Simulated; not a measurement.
The cluster GeC₄⁺. The state is a doublet with charge 1. Geometry B3LYP-D4/def2-SVP.

```tsv
atom	x (Å)	y (Å)	z (Å)
Ge1	-2.2983	-0.6823	-0.6980
C2	0.5943	-0.3954	0.6734
C3	1.6256	0.5777	0.5887
C4	-0.5267	-0.1640	-0.1684
C5	0.6052	0.6640	-0.3957
```

At HF/STO-3G the charge 1 doublet is spin-contaminated (final ⟨S²⟩ up to 1.29, 0.75 for a pure state). Another isomer (doublet) lies 1.46 eV lower at PBE0-D4/def2-TZVP; other spin states weren't run for this one.

Question: Estimate the α-spin orbital energies around the gap (eV) with HF/STO-3G, r2SCAN-D4/def2-TZVP, PBE0-D4/def2-SVP, PBE0-D4/def2-TZVP, r2SCAN0-D4/def2-TZVP.

Answer: 
```tsv
orbital	HF/STO-3G	r2SCAN-D4/def2-TZVP	PBE0-D4/def2-SVP	PBE0-D4/def2-TZVP	r2SCAN0-D4/def2-TZVP
HOMO−5	-20.27	-17.37	-18.47	-18.36	-18.64
HOMO−4	-19.30	-16.33	-17.57	-17.36	-17.59
HOMO−3	-17.61	-15.55	-16.57	-16.53	-16.80
HOMO−2	-15.58	-13.74	-14.75	-14.63	-14.85
HOMO−1	-14.65	-12.68	-13.55	-13.38	-13.69
HOMO	-12.70	-12.20	-12.87	-12.89	-13.06
LUMO	-3.88	-10.26	-9.61	-9.63	-9.56
LUMO+1	-3.69	-9.53	-8.86	-8.88	-8.92
LUMO+2	0.08	-8.64	-7.82	-7.65	-7.51
LUMO+3	1.89	-6.65	-5.88	-5.77	-5.63
LUMO+4	3.71	-5.34	-4.56	-4.68	-4.42
LUMO+5	4.20	-4.91	-4.29	-4.30	-4.05
β HOMO	-14.06	-11.94	-12.69	-12.73	-13.00
β LUMO	-3.97	-10.84	-10.25	-10.22	-10.02
```

Timing: 5 timed runs behind this (inputs of 5 atoms) took 0.25 to 3.7 s of wall time each (median 2.2 s), on 4 threads of Intel Xeon 6975P-C. For example: PBE0-D4/def2-SVP single point, 0.95 s; r2SCAN0-D4/def2-TZVP single point, 3.7 s. Each time covers all that its run computed. The hosts were shared, so the times are rough. The program was a development build.
